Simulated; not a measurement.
H2AlO, SMILES `[OH][AlH-]` (charge -1, multiplicity 3).

Cartesian coordinates (Å):
SMILES: [OH][AlH-]
```xyz
4

O     -0.9847     0.1330     0.3953
Al     0.6288     0.5909    -0.2181
H     -1.5111    -0.3079    -0.2747
H      1.8671    -0.4160     0.0975
```
Charge -1, spin multiplicity 3.

Question: Give the CASSCF energy and the corrected energy for frozen-core SC-NEVPT2@CASSCF(2e,2o)/aug-cc-pVTZ // B3LYP-D3(BJ)/def2-TZVPD.

Answer: 
```
Quantity                    Value
-------------------  ------------
CASSCF energy        -317.9888 Ha
corrected energy     -318.3141 Ha
```
